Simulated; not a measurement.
The multiplicity was assumed; other spin states weren't computed.

B3LYP has the VWN-RPA correlation part, as in Gaussian. 

## Sc@Si16- (charge -1, multiplicity 1)

Level of theory: B3LYP-D3(BJ)/def2-SVPD // PBE-D3(BJ)/def2-SVP run with an electronic-structure code.

| Property | Result |
|---|---|
| HOMO | -2.93 eV |
| vertical detachment energy (Delta-SCF) | 4.11 eV |
| charge on the central atom (Mulliken) | -0.62 e |
| total energy | -5391.6555 Ha |
| cost | about 3 core-hours (a rough figure) |

```xyz
17

Sc     0.0001    -0.0004    -0.0004
Si    -2.3219     0.8955     1.3963
Si     0.9648     2.6027    -0.6666
Si     0.9422    -1.1933    -2.4158
Si    -1.4808    -1.3765    -2.0128
Si    -1.3953     2.4757    -0.2508
Si     2.1874     0.7213    -1.6845
Si    -2.6245     0.4809    -1.0143
Si    -2.0276    -1.6404     0.5928
Si     0.3493    -2.3176     1.6257
Si    -0.4205     1.1091    -2.3968
Si     2.2871    -1.3868    -0.0454
Si     0.0892    -2.7612    -0.7172
Si     0.1590     1.9205     1.8524
Si     2.4761     1.2279     0.7092
Si     1.6237    -0.3283     2.3236
Si    -0.8083    -0.4292     2.7043
```
Charge -1, spin multiplicity 1.
